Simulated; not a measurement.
Geometry optimisation, RKS BHLYP/6-31G*.

Input file:

```yaml
crystal:
  periodic: [false, false, false]
  atoms:
    - { symbol: Al, position_ang: [-0.041478, 0.180266, -0.070814] }
    - { symbol: H, position_ang: [0.053091, 0.203901, 1.495593] }
    - { symbol: F, position_ang: [1.401997, 0.317039, -0.847045] }
    - { symbol: C, position_ang: [-1.713868, 0.110228, -1.047047] }
    - { symbol: H, position_ang: [-2.237446, -0.818968, -0.826295] }
    - { symbol: H, position_ang: [-2.376474, 0.922937, -0.752268] }
    - { symbol: H, position_ang: [-1.564267, 0.164145, -2.121329] }
    - { symbol: F, position_ang: [0.101265, -2.355328, 1.284069] }
    - { symbol: H, position_ang: [0.18178, -1.622719, 1.846437] }
basis:
  gaussian: { orbitals: "6-31G*" }
hamiltonian:
  xc: { name: BHLYP }
relax:
  f_tol: 0.03
  max_steps: 50
```

Launched with:

```bash
$ dft run input.yaml --threads 1 --pin off --max-ram 2048MiB --backend cpu --events-out ev --progress --plain --runs-dir out
```

Problem. Where does it end, and by what steps?

Solution. It converged. The force dipped under the threshold on the way, but the program's further checks kept it going. After 25 steps the energy has fallen by 0.397 eV; F8 moved furthest, 0.82 Å. Joined: Al1–F8 (2.88 → 2.04 Å).

```
step  energy less start (eV)  largest force component (eV/Å)  accepted
   0                  0.0000                           0.345       yes
   1                 -0.0620                           1.610       yes
   2                 -0.2217                           1.301       yes
   3                 -0.3572                           0.274       yes
   4                 -0.2667                           1.249        no
   5                 -0.3738                           0.159       yes
   6                 -0.3787                           0.075       yes
   7                 -0.3815                           0.066       yes
   8                 -0.3837                           0.167       yes
   9                 -0.3835                           0.197        no
  10                 -0.3848                           0.020       yes
  11                 -0.3855                           0.037       yes
  12                 -0.3849                           0.236        no
  13                 -0.3867                           0.035       yes
  14                 -0.3877                           0.098       yes
  15                 -0.3866                           0.282        no
  16                 -0.3899                           0.048       yes
  17                 -0.3913                           0.066       yes
  18                 -0.3921                           0.176       yes
  19                 -0.3936                           0.090       yes
  20                 -0.3950                           0.036       yes
  21                 -0.3920                           0.298        no
  22                 -0.3856                           0.275        no
  23                 -0.3958                           0.009       yes
  24                 -0.3961                           0.122       yes
  25                 -0.3966                           0.026       yes
```

```xyz
9
Properties=species:S:1:pos:R:3
Al -0.113 0.058 0.156
H -0.148 0.329 1.730
F 1.356 0.358 -0.547
C -1.709 0.029 -0.956
H -2.543 -0.463 -0.457
H -2.036 1.040 -1.195
H -1.543 -0.481 -1.903
F 0.203 -1.906 0.604
H 0.340 -1.862 1.530
```

Run time: 76 s on 1 thread of Arm Neoverse V2, with other jobs on the host, peak memory 0.14 GiB.
